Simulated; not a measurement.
Relaxation of TiO(hfac)2 (C10H2F12O5Ti) with RKS r2SCAN-D4/def2-SVP.

```sh
$ dft run in.yaml --threads 2 --pin off --events-out ev --progress --plain --max-ram 32768MiB --backend cuda --devices 0, --max-vram 18GiB
```

```yaml
crystal:
  periodic: [false, false, false]
  atoms:
    - {symbol: Ti, position_ang: [0.001780, -0.001770, 0.701800]}
    - {symbol: O, position_ang: [0.004750, -0.007710, 2.291840]}
    - {symbol: O, position_ang: [1.848820, -0.015670, 0.158610]}
    - {symbol: C, position_ang: [2.704610, 0.883940, -0.002440]}
    - {symbol: C, position_ang: [4.178680, 0.434110, -0.156980]}
    - {symbol: F, position_ang: [4.272180, -0.813910, -0.583400]}
    - {symbol: F, position_ang: [4.810390, 0.536720, 1.011740]}
    - {symbol: F, position_ang: [4.806200, 1.228760, -1.029940]}
    - {symbol: C, position_ang: [2.414020, 2.247550, -0.066180]}
    - {symbol: C, position_ang: [1.075140, 2.635630, 0.013230]}
    - {symbol: C, position_ang: [0.742630, 4.137790, -0.162370]}
    - {symbol: F, position_ang: [-0.503570, 4.420140, 0.168490]}
    - {symbol: F, position_ang: [0.935610, 4.485750, -1.439070]}
    - {symbol: F, position_ang: [1.565380, 4.876420, 0.585480]}
    - {symbol: O, position_ang: [0.115640, 1.848790, 0.174150]}
    - {symbol: H, position_ang: [3.195700, 2.978510, -0.213720]}
    - {symbol: O, position_ang: [-1.847020, 0.015900, 0.166280]}
    - {symbol: C, position_ang: [-2.704100, -0.883570, 0.010560]}
    - {symbol: C, position_ang: [-4.179280, -0.433290, -0.132640]}
    - {symbol: F, position_ang: [-4.275010, 0.816080, -0.554090]}
    - {symbol: F, position_ang: [-4.803290, -0.540260, 1.039310]}
    - {symbol: F, position_ang: [-4.812430, -1.224330, -1.004470]}
    - {symbol: C, position_ang: [-2.414210, -2.247030, -0.057800]}
    - {symbol: C, position_ang: [-1.074750, -2.635590, 0.009830]}
    - {symbol: C, position_ang: [-0.743810, -4.137110, -0.172250]}
    - {symbol: F, position_ang: [0.503760, -4.421230, 0.152030]}
    - {symbol: F, position_ang: [-0.942920, -4.480790, -1.449000]}
    - {symbol: F, position_ang: [-1.563480, -4.877640, 0.577070]}
    - {symbol: O, position_ang: [-0.114020, -1.848870, 0.164490]}
    - {symbol: H, position_ang: [-3.197430, -2.977310, -0.200540]}
basis:
  gaussian: {orbitals: def2-SVP, fitting: {mean_field: def2-universal-jkfit}}
hamiltonian: {xc: r2scan, dispersion: d4}
scf: {lower_state_search: "off"}
output: {orbitals: {seedname: orbitals}}
relax: {f_tol: 0.03, max_steps: 70}
```

Hardware: 2 threads of AMD EPYC 7R13 on a shared host and a share (18 GiB) of an NVIDIA H100 80GB HBM3. Wall time 98 s.

Positions (Å) and forces (eV/Å) at steps 1, 2, 3, 4, 5, 6, 7, 8, 10 of 24:

```xyz
30
step=1 energy=-76293.8602 eV
Ti    0.002   -0.002    0.702    0.010    0.005    0.566
O     0.005   -0.008    2.292    0.000   -0.001    0.763
O     1.849   -0.016    0.159    1.070   -0.742   -0.140
C     2.705    0.884   -0.002    0.766    0.355   -0.287
C     4.179    0.434   -0.157   -0.294    0.182   -0.072
F     4.272   -0.814   -0.583   -0.133   -0.222   -0.042
F     4.810    0.537    1.012    0.024    0.004    0.287
F     4.806    1.229   -1.030    0.115    0.158   -0.160
C     2.414    2.248   -0.066   -0.001   -0.012    0.136
C     1.075    2.636    0.013    0.382    0.743   -0.088
C     0.743    4.138   -0.162    0.142   -0.283   -0.060
F    -0.504    4.420    0.168   -0.219   -0.107    0.094
F     0.936    4.486   -1.439    0.007    0.010   -0.258
F     1.565    4.876    0.585    0.161    0.085    0.174
O     0.116    1.849    0.174   -0.648    1.110   -0.185
H     3.196    2.979   -0.214    0.251    0.228   -0.063
O    -1.847    0.016    0.166   -1.078    0.738   -0.134
C    -2.704   -0.884    0.011   -0.768   -0.349   -0.284
C    -4.179   -0.433   -0.133    0.309   -0.182   -0.084
F    -4.275    0.816   -0.554    0.130    0.233   -0.042
F    -4.803   -0.540    1.039   -0.030   -0.005    0.304
F    -4.812   -1.224   -1.004   -0.120   -0.167   -0.167
C    -2.414   -2.247   -0.058    0.003    0.009    0.139
C    -1.075   -2.636    0.010   -0.386   -0.735   -0.087
C    -0.744   -4.137   -0.172   -0.141    0.282   -0.054
F     0.504   -4.421    0.152    0.219    0.107    0.092
F    -0.943   -4.481   -1.449   -0.008   -0.010   -0.263
F    -1.563   -4.878    0.577   -0.161   -0.087    0.175
O    -0.114   -1.849    0.164    0.646   -1.118   -0.200
H    -3.197   -2.977   -0.201   -0.251   -0.229   -0.062
30
step=2 energy=-76294.1417 eV
Ti    0.002   -0.002    0.716    0.005    0.001    0.439
O     0.005   -0.007    2.315    0.000    0.001   -0.053
O     1.903    0.000    0.170    0.536   -0.278   -0.074
C     2.749    0.917   -0.013    0.171    0.183    0.029
C     4.218    0.474   -0.166   -0.238    0.064   -0.090
F     4.298   -0.779   -0.590   -0.007   -0.091   -0.034
F     4.839    0.571    1.013    0.023    0.005    0.116
F     4.855    1.267   -1.037    0.066    0.041   -0.027
C     2.453    2.285   -0.057   -0.041   -0.061    0.001
C     1.112    2.681    0.024    0.151    0.143   -0.055
C     0.784    4.175   -0.169    0.038   -0.216    0.007
F    -0.465    4.447    0.168   -0.091    0.005    0.031
F     0.969    4.512   -1.452   -0.001    0.009   -0.071
F     1.609    4.921    0.576    0.065    0.072    0.040
O     0.135    1.903    0.192   -0.228    0.551   -0.051
H     3.238    3.019   -0.222    0.068    0.059   -0.014
O    -1.901    0.000    0.178   -0.540    0.275   -0.071
C    -2.748   -0.917    0.000   -0.170   -0.179    0.031
C    -4.218   -0.473   -0.141    0.245   -0.064   -0.098
F    -4.302    0.781   -0.561    0.006    0.094   -0.033
F    -4.832   -0.574    1.040   -0.026   -0.005    0.124
F    -4.861   -1.262   -1.011   -0.069   -0.045   -0.030
C    -2.453   -2.284   -0.048    0.041    0.059    0.001
C    -1.111   -2.681    0.021   -0.154   -0.138   -0.054
C    -0.786   -4.175   -0.178   -0.037    0.215    0.010
F     0.465   -4.448    0.152    0.091   -0.005    0.030
F    -0.977   -4.507   -1.462    0.001   -0.010   -0.073
F    -1.607   -4.922    0.567   -0.065   -0.073    0.040
O    -0.133   -1.903    0.183    0.227   -0.555   -0.057
H    -3.240   -3.018   -0.208   -0.068   -0.060   -0.014
30
step=3 energy=-76294.1992 eV
Ti    0.002   -0.002    0.726    0.001    0.000    0.136
O     0.005   -0.006    2.321    0.000    0.001   -0.120
O     1.941   -0.003    0.188    0.100   -0.034    0.020
C     2.771    0.931   -0.001   -0.088    0.058   -0.058
C     4.235    0.493   -0.165   -0.039    0.014   -0.011
F     4.315   -0.759   -0.596    0.010    0.022   -0.021
F     4.854    0.583    1.018    0.031   -0.012    0.039
F     4.878    1.291   -1.030   -0.002   -0.015    0.023
C     2.465    2.297   -0.057   -0.012   -0.017   -0.011
C     1.125    2.702    0.025    0.034   -0.086    0.046
C     0.805    4.192   -0.179   -0.003   -0.031   -0.007
F    -0.443    4.470    0.166    0.012    0.020    0.006
F     0.979    4.517   -1.469   -0.006   -0.004    0.000
F     1.638    4.946    0.551    0.004    0.014   -0.015
O     0.134    1.942    0.211   -0.011    0.101   -0.020
H     3.252    3.031   -0.232   -0.017   -0.016    0.001
O    -1.938    0.003    0.197   -0.101    0.032    0.021
C    -2.771   -0.930    0.012    0.088   -0.056   -0.060
C    -4.236   -0.493   -0.141    0.040   -0.013   -0.013
F    -4.319    0.761   -0.567   -0.010   -0.023   -0.021
F    -4.847   -0.586    1.046   -0.032    0.011    0.041
F    -4.884   -1.287   -1.004    0.002    0.015    0.023
C    -2.465   -2.296   -0.048    0.012    0.016   -0.011
C    -1.125   -2.702    0.022   -0.034    0.087    0.045
C    -0.806   -4.192   -0.189    0.003    0.030   -0.006
F     0.443   -4.471    0.149   -0.012   -0.020    0.005
F    -0.987   -4.511   -1.480    0.006    0.005    0.000
F    -1.636   -4.947    0.542   -0.004   -0.014   -0.016
O    -0.132   -1.942    0.202    0.011   -0.102   -0.020
H    -3.254   -3.030   -0.218    0.017    0.016    0.001
30
step=4 energy=-76294.2068 eV
Ti    0.002   -0.002    0.748    0.000    0.000   -0.001
O     0.006   -0.006    2.341    0.000    0.000   -0.008
O     1.942   -0.008    0.208    0.043   -0.035    0.027
C     2.767    0.929    0.005   -0.017    0.025   -0.050
C     4.232    0.498   -0.161   -0.032   -0.003    0.015
F     4.316   -0.744   -0.621    0.009    0.004   -0.027
F     4.845    0.558    1.028    0.013   -0.010    0.015
F     4.880    1.316   -1.002    0.006   -0.011    0.020
C     2.458    2.292   -0.060   -0.098   -0.089    0.010
C     1.121    2.699    0.028    0.015   -0.003    0.031
C     0.807    4.189   -0.191   -0.009   -0.036   -0.007
F    -0.432    4.482    0.171   -0.008    0.008    0.013
F     0.959    4.492   -1.490   -0.004   -0.007   -0.003
F     1.657    4.949    0.511    0.011    0.004   -0.014
O     0.129    1.944    0.229   -0.021    0.047   -0.005
H     3.242    3.020   -0.248    0.094    0.104   -0.022
O    -1.940    0.007    0.218   -0.044    0.034    0.028
C    -2.766   -0.929    0.019    0.017   -0.024   -0.050
C    -4.233   -0.497   -0.136    0.033    0.003    0.014
F    -4.319    0.747   -0.592   -0.009   -0.004   -0.027
F    -4.838   -0.562    1.056   -0.013    0.009    0.016
F    -4.886   -1.311   -0.977   -0.005    0.011    0.020
C    -2.459   -2.291   -0.051    0.098    0.089    0.009
C    -1.121   -2.699    0.026   -0.015    0.003    0.031
C    -0.808   -4.189   -0.201    0.009    0.036   -0.006
F     0.433   -4.484    0.155    0.008   -0.008    0.013
F    -0.966   -4.486   -1.500    0.004    0.008   -0.003
F    -1.656   -4.951    0.502   -0.011   -0.004   -0.014
O    -0.127   -1.945    0.220    0.021   -0.048   -0.005
H    -3.244   -3.019   -0.235   -0.095   -0.104   -0.022
30
step=5 energy=-76294.2173 eV
Ti    0.003   -0.001    0.805   -0.002    0.000   -0.182
O     0.007   -0.004    2.394    0.000   -0.001    0.145
O     1.947   -0.018    0.259   -0.049    0.048    0.009
C     2.756    0.923    0.018    0.094   -0.052    0.038
C     4.224    0.499   -0.146    0.103   -0.046    0.038
F     4.312   -0.712   -0.692    0.009    0.150    0.054
F     4.812    0.471    1.063   -0.097   -0.015   -0.215
F     4.897    1.370   -0.915   -0.052   -0.127    0.112
C     2.442    2.281   -0.073   -0.089   -0.106    0.019
C     1.109    2.693    0.040   -0.034    0.116   -0.048
C     0.802    4.179   -0.226    0.007    0.075   -0.008
F    -0.411    4.509    0.197    0.116   -0.017   -0.050
F     0.881    4.417   -1.549   -0.034   -0.027    0.203
F     1.705    4.962    0.388   -0.134   -0.120   -0.117
O     0.116    1.952    0.280    0.039   -0.032    0.011
H     3.221    3.003   -0.293    0.099    0.129   -0.027
O    -1.945    0.017    0.270    0.049   -0.049    0.009
C    -2.756   -0.923    0.032   -0.092    0.051    0.039
C    -4.225   -0.498   -0.121   -0.102    0.045    0.041
F    -4.316    0.715   -0.662   -0.009   -0.147    0.052
F    -4.805   -0.476    1.091    0.095    0.016   -0.213
F    -4.902   -1.366   -0.891    0.051    0.123    0.110
C    -2.442   -2.281   -0.065    0.091    0.107    0.018
C    -1.109   -2.694    0.038    0.035   -0.116   -0.048
C    -0.803   -4.178   -0.236   -0.007   -0.077   -0.011
F     0.411   -4.510    0.182   -0.120    0.017   -0.050
F    -0.887   -4.410   -1.559    0.035    0.026    0.209
F    -1.705   -4.964    0.378    0.137    0.124   -0.120
O    -0.114   -1.953    0.273   -0.042    0.031    0.011
H    -3.224   -3.002   -0.281   -0.098   -0.127   -0.027
30
step=6 energy=-76294.2257 eV
Ti    0.003   -0.002    0.809   -0.001    0.000   -0.110
O     0.007   -0.004    2.400    0.000    0.000    0.088
O     1.945   -0.015    0.263   -0.030    0.034    0.030
C     2.757    0.924    0.023    0.058   -0.037   -0.031
C     4.222    0.492   -0.141    0.102   -0.029    0.045
F     4.305   -0.709   -0.707   -0.001    0.123    0.043
F     4.803    0.440    1.069   -0.072   -0.015   -0.164
F     4.906    1.370   -0.893   -0.053   -0.101    0.090
C     2.442    2.282   -0.076   -0.044   -0.061    0.016
C     1.108    2.692    0.036   -0.020    0.091    0.009
C     0.794    4.175   -0.232    0.025    0.076   -0.030
F    -0.412    4.506    0.209    0.093   -0.020   -0.036
F     0.850    4.404   -1.556   -0.033   -0.018    0.155
F     1.706    4.963    0.361   -0.112   -0.100   -0.088
O     0.118    1.950    0.285    0.022   -0.029   -0.011
H     3.222    3.007   -0.296    0.049    0.071   -0.016
O    -1.943    0.015    0.274    0.030   -0.035    0.029
C    -2.757   -0.924    0.037   -0.058    0.037   -0.031
C    -4.223   -0.492   -0.117   -0.100    0.029    0.047
F    -4.309    0.712   -0.676    0.002   -0.120    0.041
F    -4.797   -0.445    1.097    0.071    0.016   -0.162
F    -4.911   -1.366   -0.868    0.052    0.098    0.089
C    -2.443   -2.282   -0.067    0.045    0.062    0.016
C    -1.108   -2.692    0.034    0.021   -0.091    0.009
C    -0.795   -4.174   -0.242   -0.026   -0.078   -0.032
F     0.412   -4.507    0.194   -0.096    0.020   -0.037
F    -0.856   -4.397   -1.567    0.034    0.018    0.160
F    -1.706   -4.964    0.351    0.115    0.102   -0.090
O    -0.116   -1.951    0.278   -0.024    0.028   -0.011
H    -3.224   -3.006   -0.284   -0.049   -0.070   -0.016
30
step=7 energy=-76294.2421 eV
Ti    0.003   -0.002    0.837    0.001    0.000    0.071
O     0.007   -0.004    2.431    0.000    0.000   -0.059
O     1.939   -0.007    0.286    0.016   -0.003   -0.002
C     2.756    0.924    0.028   -0.005    0.029    0.081
C     4.214    0.469   -0.121    0.157   -0.014    0.002
F     4.278   -0.691   -0.774    0.023    0.162    0.077
F     4.753    0.307    1.098   -0.102    0.011   -0.235
F     4.948    1.378   -0.785   -0.100   -0.149    0.114
C     2.441    2.283   -0.086    0.049    0.044   -0.012
C     1.105    2.691    0.040   -0.002   -0.041   -0.080
C     0.763    4.158   -0.259    0.061    0.166   -0.053
F    -0.409    4.498    0.260    0.134   -0.002   -0.059
F     0.716    4.337   -1.594   -0.017   -0.037    0.247
F     1.713    4.973    0.232   -0.171   -0.117   -0.097
O     0.124    1.945    0.311    0.004    0.019   -0.009
H     3.217    3.014   -0.320   -0.055   -0.068    0.020
O    -1.937    0.006    0.298   -0.017    0.003   -0.001
C    -2.756   -0.924    0.042    0.005   -0.029    0.079
C    -4.215   -0.468   -0.097   -0.155    0.014    0.003
F    -4.283    0.695   -0.743   -0.022   -0.161    0.075
F    -4.747   -0.313    1.127    0.100   -0.010   -0.234
F    -4.952   -1.374   -0.761    0.100    0.148    0.114
C    -2.441   -2.282   -0.078   -0.050   -0.043   -0.012
C    -1.105   -2.691    0.038    0.003    0.042   -0.080
C    -0.765   -4.157   -0.269   -0.062   -0.169   -0.055
F     0.409   -4.500    0.246   -0.136    0.003   -0.060
F    -0.721   -4.330   -1.604    0.018    0.036    0.251
F    -1.714   -4.974    0.221    0.174    0.119   -0.098
O    -0.122   -1.946    0.306   -0.004   -0.020   -0.009
H    -3.219   -3.013   -0.310    0.055    0.068    0.020
30
step=8 energy=-76294.2498 eV
Ti    0.003   -0.002    0.850    0.001    0.000    0.050
O     0.008   -0.004    2.444    0.000    0.000   -0.034
O     1.938   -0.006    0.300    0.037   -0.006    0.038
C     2.756    0.925    0.044   -0.034    0.001   -0.062
C     4.210    0.464   -0.117    0.172   -0.023    0.057
F     4.267   -0.670   -0.818    0.021    0.203    0.100
F     4.739    0.245    1.098   -0.083    0.019   -0.254
F     4.957    1.393   -0.738   -0.110   -0.182    0.112
C     2.439    2.281   -0.085    0.012    0.031   -0.010
C     1.102    2.687    0.032    0.021   -0.018    0.079
C     0.755    4.153   -0.269    0.043    0.161   -0.116
F    -0.396    4.503    0.293    0.165   -0.005   -0.067
F     0.653    4.314   -1.603   -0.004   -0.015    0.260
F     1.727    4.972    0.172   -0.210   -0.147   -0.096
O     0.123    1.943    0.319   -0.001    0.025   -0.060
H     3.213    3.011   -0.324   -0.024   -0.041    0.010
O    -1.936    0.005    0.312   -0.038    0.006    0.038
C    -2.756   -0.925    0.058    0.034    0.000   -0.061
C    -4.211   -0.463   -0.093   -0.170    0.023    0.057
F    -4.272    0.674   -0.787   -0.020   -0.203    0.098
F    -4.733   -0.251    1.127    0.081   -0.017   -0.252
F    -4.961   -1.389   -0.714    0.110    0.181    0.112
C    -2.439   -2.281   -0.078   -0.013   -0.030   -0.010
C    -1.102   -2.687    0.030   -0.020    0.019    0.080
C    -0.757   -4.152   -0.279   -0.043   -0.164   -0.118
F     0.395   -4.505    0.279   -0.168    0.006   -0.068
F    -0.658   -4.307   -1.614    0.005    0.014    0.264
F    -1.728   -4.972    0.161    0.213    0.149   -0.097
O    -0.121   -1.944    0.313   -0.001   -0.026   -0.061
H    -3.215   -3.010   -0.314    0.024    0.041    0.010
30
step=10 energy=-76294.2951 eV
Ti    0.003   -0.001    0.822    0.000    0.000    0.068
O     0.008   -0.004    2.415    0.000    0.000   -0.033
O     1.948   -0.008    0.299    0.024    0.015   -0.020
C     2.764    0.928    0.059   -0.023   -0.010    0.022
C     4.216    0.463   -0.113    0.019   -0.001   -0.003
F     4.274   -0.547   -0.980   -0.007    0.006   -0.004
F     4.692    0.045    1.063   -0.006   -0.008   -0.001
F     5.004    1.450   -0.558   -0.007    0.005    0.011
C     2.446    2.286   -0.051    0.029    0.004   -0.025
C     1.107    2.688    0.030   -0.001   -0.010    0.020
C     0.745    4.148   -0.275   -0.008    0.026   -0.004
F    -0.258    4.560    0.491    0.007   -0.009    0.014
F     0.370    4.244   -1.559   -0.010   -0.009    0.002
F     1.792    4.960   -0.086    0.004   -0.006   -0.011
O     0.120    1.937    0.273   -0.008    0.002   -0.015
H     3.225    3.017   -0.263    0.007    0.004   -0.002
O    -1.946    0.007    0.312   -0.025   -0.015   -0.020
C    -2.763   -0.928    0.073    0.023    0.010    0.022
C    -4.217   -0.463   -0.088   -0.019    0.001   -0.003
F    -4.281    0.552   -0.950    0.007   -0.006   -0.004
F    -4.686   -0.050    1.093    0.006    0.008   -0.001
F    -5.007   -1.448   -0.533    0.007   -0.005    0.011
C    -2.446   -2.286   -0.044   -0.030   -0.004   -0.025
C    -1.107   -2.688    0.028    0.001    0.010    0.020
C    -0.746   -4.147   -0.285    0.008   -0.026   -0.004
F     0.258   -4.563    0.477   -0.007    0.009    0.014
F    -0.375   -4.238   -1.569    0.010    0.009    0.002
F    -1.793   -4.960   -0.096   -0.004    0.006   -0.011
O    -0.119   -1.938    0.267    0.008   -0.002   -0.015
H    -3.226   -3.015   -0.254   -0.006   -0.004   -0.002
```

Single mean-field runs in def2-SVP are fitted with def2-universal-jkfit.
